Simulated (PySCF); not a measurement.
**`C[C@]1(C(=O)O)C[C@@H](F)C1`, C6H9FO2**

Molfile (atoms numbered from 1):
```
C6H9FO2
     RDKit          3D

 18 18  0  0  0  0  0  0  0  0999 V2000
   -0.8322    1.4809   -0.2683 C   0  0  0  0  0  0  0  0  0  0  0  0
   -0.2341    0.1297    0.1040 C   0  0  2  0  0  0  0  0  0  0  0  0
   -1.3030   -0.7409    0.7285 C   0  0  0  0  0  0  0  0  0  0  0  0
   -1.3090   -1.1317    1.8635 O   0  0  0  0  0  0  0  0  0  0  0  0
   -2.2708   -1.0440   -0.1454 O   0  0  0  0  0  0  0  0  0  0  0  0
    1.0748    0.2063    0.9147 C   0  0  0  0  0  0  0  0  0  0  0  0
    1.8531   -0.2542   -0.3219 C   0  0  1  0  0  0  0  0  0  0  0  0
    2.6541   -1.3507   -0.1214 F   0  0  0  0  0  0  0  0  0  0  0  0
    0.5383   -0.5560   -1.0493 C   0  0  0  0  0  0  0  0  0  0  0  0
   -0.0721    2.1102   -0.7249 H   0  0  0  0  0  0  0  0  0  0  0  0
   -1.6499    1.3462   -0.9726 H   0  0  0  0  0  0  0  0  0  0  0  0
   -1.2123    1.9818    0.6199 H   0  0  0  0  0  0  0  0  0  0  0  0
   -2.9407   -1.6052    0.2764 H   0  0  0  0  0  0  0  0  0  0  0  0
    1.1050   -0.5274    1.7177 H   0  0  0  0  0  0  0  0  0  0  0  0
    1.3356    1.1854    1.3069 H   0  0  0  0  0  0  0  0  0  0  0  0
    2.4854    0.5048   -0.7907 H   0  0  0  0  0  0  0  0  0  0  0  0
    0.3527   -1.6255   -1.1189 H   0  0  0  0  0  0  0  0  0  0  0  0
    0.4164   -0.1033   -2.0298 H   0  0  0  0  0  0  0  0  0  0  0  0
  2  1  1  6
  2  3  1  0
  3  4  2  0
  3  5  1  0
  2  6  1  0
  6  7  1  0
  7  8  1  0
  7  9  1  0
  9  2  1  0
  1 10  1  0
  1 11  1  0
  1 12  1  0
  5 13  1  0
  6 14  1  0
  6 15  1  0
  7 16  1  6
  9 17  1  0
  9 18  1  0
M  END
```

Computed, not measured: GIAO B97-2/pcSseg-1 magnetisability, rotational g tensor and spin-rotation constants, non-relativistic, gas phase in PySCF 2.14.0. Geometry: GFN2-xTB.

(1) How diamagnetic is it, and how anisotropic?

(2) Split it along the inertial axes a, b, c into diamagnetic and paramagnetic parts about the centre of mass, with the quadrupole moment.

(3) And the rotational g tensor?

Answers

(1) Isotropic -1258 × 10⁻³⁰ J/T², or -75.8 × 10⁻⁶ cm³/mol; principal values -1431, -1223, -1121 × 10⁻³⁰ J/T², anisotropy 274 × 10⁻³⁰ J/T² (root of half the summed squared differences of the principal values). The susceptibility is in cgs units.

(2) 
```
axis  χ (10⁻⁶ cm³/mol)  diamagnetic (10⁻⁶ cm³/mol)  paramagnetic (10⁻⁶ cm³/mol)  summed x² of all electrons (Å²)  quadrupole Θ (D Å)
   a             -79.8                      -575.5                        495.6                            200.4               +0.44
   b             -71.6                     -1083.1                       1011.5                             80.7               -0.97
   c             -75.9                     -1192.4                       1116.6                             54.9               +0.53
```
Anisotropies 2χaa − χbb − χcc = -12.2 and 2χbb − χaa − χcc = +12.4 × 10⁻⁶ cm³/mol. Θ is traceless in Buckingham's convention.

(3) 
```
axis  rotational constant (GHz)        g  nuclear part  electronic part
   a                     2.6331  -0.0183        0.5948          -0.6131
   b                     1.1562  -0.0120        0.5374          -0.5494
   c                     1.0464  -0.0093        0.5396          -0.5489
```
Asymmetric top; isotopes 12C, 19F, 1H, 16O; no vibrational averaging.

Timing: the PySCF run behind this (18 atoms in its input) took 72 s (wall time) on one thread of Arm Neoverse N1, with a peak memory of 0.81 GiB. The host was shared with other jobs.
